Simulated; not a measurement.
Isoelectronic series with 52 electrons, each ion in its NIST ground configuration. Method: Dirac Kohn-Sham, PBEsol, spin-unpolarised, spherical densities, point nucleus; open shells fill j = l - 1/2 first; computed with a radial shooting solver on a logarithmic mesh with Libxc functionals. Total energies (hartree) and mean radii <r> (bohr) (* marks an orbital that is empty in some or all of the ions):

ion,configuration,E (hartree),5p3/2*,5p1/2*,5s1/2*,4d5/2
Te,[Kr] 4d10 5s2 5p4,-6793.92423,2.714,2.583,2.087,0.9781
La5+,[Kr] 4d10 5s2 5p4,-8488.7802,1.680,1.623,1.490,0.7682
Sm10+,[Kr] 4d10 4f4 5s2,-10403.6821,1.360,1.312,1.236,0.6603
Ho15+,[Kr] 4d10 4f4 5s2,-12550.2512,1.114,1.071,1.027,0.5659
Hf20+,[Kr] 4d10 4f6,-14938.1335,0.9617,0.9206,0.8915,0.5018
Ir25+,[Kr] 4d10 4f6,-17576.1110,0.8378,0.7976,0.7786,0.4460
Pb30+,[Kr] 4d10 4f6,-20478.4121,0.7431,0.7030,0.6903,0.4015
Fr35+,[Kr] 4d10 4f6,-23662.5102,0.6680,0.6274,0.6188,0.3651
U40+,[Kr] 4d10 4f6,-27150.3451,0.6068,0.5651,0.5595,0.3348
Bk45+,[Kr] 4d10 4f6,-30969.9779,0.5558,0.5127,0.5091,0.3091
No50+,[Kr] 4d10 4f6,-35158.2221,0.5126,0.4675,0.4655,0.2871

Time and hardware: 11 timed runs behind this needed 0.13 to 0.17 s of wall time each (median 0.15 s), on one thread (processor not recorded).
